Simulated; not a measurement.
Si(F)2(H)(NCO) (CHF2NOSi), SMILES O=C=N[SiH](F)F.

Geometry optimised at B3LYP-D3(BJ)/def2-SVP. The structure was generated by enumeration, and PubChem lists no compound with its InChIKey, so it may never have been made. One conformer was computed; it need not be the lowest.

Two levels are set side by side: PBE/def2-SVPD and PBE0/def2-SVPD. Energy differences of separate SCF runs at the same geometry; the states with an electron removed or added have multiplicity 2 and 2. Differences are taken from unrounded values.

```tsv
quantity	PBE0
vertical ionisation energy (eV)	12.02
vertical singlet–triplet gap (eV)	6.64
```

Q: What does PBE give, and how far is it from PBE0? (The exact figures need the calculation; the answer reports its results.)

A: 
```tsv
quantity	PBE	PBE minus PBE0
vertical ionisation energy (eV)	11.69	-0.34
vertical singlet–triplet gap (eV)	6.50	-0.15
```
